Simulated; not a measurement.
Cost and result up the ladder for Cu(en)F2 (C2H8CuF2N2) (15 atoms). Charge 0, multiplicity 2. Geometry: r2SCAN-D4/def2-SVP.

```xyz
15

Cu   -0.982    0.867    1.065
N    -0.085    1.118   -0.790
C     0.924    0.080   -0.996
C     0.385   -1.235   -0.423
N    -0.059   -0.989    0.949
H    -0.808    1.138   -1.510
H     0.254    2.075   -0.678
H     1.218   -0.050   -2.054
H     1.832    0.375   -0.443
H    -0.492   -1.557   -1.010
H     1.143   -2.034   -0.508
H     0.693   -1.033    1.638
H    -0.822   -1.571    1.299
F    -1.846    0.175    2.505
F    -1.355    2.641    0.955
```

The program on 4 threads of Arm Neoverse V1 on a shared host. Times are rough, and most runs start from the orbitals of an earlier one. ωB97M-V/def2-TZVP serves as the yardstick here, not as an exact answer. Differences are given only for rows in sets of like size (and for xTB, whose basis is part of the method), since another set adds its own error. Binding counts from free atoms at the same level (Cu doublet, N quartet, C triplet, H doublet, F doublet; other spins of the atoms weren't run), without zero-point energy or a counterpoise term.

Correlated methods freeze 15 core orbitals. No other spin state of charge 0 was run.

Run but left out: HF/STO-3G (⟨S²⟩ 1.79, where a pure state has 0.75).

Correlated methods converge slowly with the basis.

```csv
level,functions,wall time,binding energy per atom (eV),difference from ωB97M-V/def2-TZVP (eV)
PBE-D4/def2-SVP,155,4.7 s,3.81,–
PBE0-D4/def2-SVP,155,6.5 s,3.70,–
PBE-D4/def2-TZVP (with forces),279,11 s,3.75,0.09
PBE-D4/def2-TZVPD,348,14 s,3.76,0.09
MP2/def2-TZVP,279,21 s,3.50,-0.16
r2SCAN-D4/def2-TZVP,279,22 s,3.67,0.01
PBE0-D4/def2-TZVP,279,25 s,3.65,-0.01
r2SCAN0-D4/def2-TZVP,279,35 s,3.59,-0.07
ωB97M-V/def2-TZVP,279,40 s,3.66,0.00
PBE0-D4/def2-TZVPD,348,40 s,3.66,0.00
B97M-V/def2-TZVP,279,41 s,3.65,-0.01
r2SCAN0-D4/def2-TZVPD,348,73 s,3.60,-0.06
```
